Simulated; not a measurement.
Calculated with an electronic-structure code (gas phase, PBE0-D4/def2-TZVP geometries, no zero-point term in ΔE). CCSD(T)/CBS adds triple-zeta CCSD(T) − MP2 to the extrapolated MP2 energy (def2 sets, frozen cores). This one scheme is used for every species. DFT in def2-TZVPP. One conformer a species, not always the lowest.

Consider the ligand exchange at the Si–C bond: `C=C[SiH](C)O` + NH₃ → `C[SiH](N)O` + `C=C`.

```json
{"level": "PBE-D4", "ΔE (kJ/mol)": "-53.9"}
{"level": "ωB97X-V", "ΔE (kJ/mol)": "-61.4"}
```

Question: What does CCSD(T)/CBS give? (Estimate.)

Answer: The calculation gave: -60.9 kJ/mol. The listed levels differ from it by 7.0, -0.5 kJ/mol.

Largest T1 diagnostic among the species: 0.011.

From BLYP to BHLYP (50 % exact exchange), in def2-TZVPP and without D4, ΔE moves by −5.7 kJ/mol. The D4 term adds +4.4 kJ/mol with B3LYP and +2.6 kJ/mol with PBE0; it sums over pairs of atoms, weighted by their polarisabilities, and B3LYP, whose exchange is more repulsive, gets the larger term.

B3LYP here is the variant with VWN-RPA as its local correlation; programs differ in this.

CCSD(T)/CBS has its own doubt, a few kJ/mol and more with outer-core shells, so smaller differences from it don't rank the levels.

Wall times of runs on species here (4 to 13 atoms): PBE0-D4/def2-TZVPP single point (4 runs), 0.46 to 5.5 s each; PBE0-D4/def2-TZVP vibrational analysis (4 runs), 7.5 s to 5.1 min each. They ran on 2 to 4 threads of AMD EPYC 7R13 (where recorded). Some hosts were shared, so the times are rough. The program was a development build.
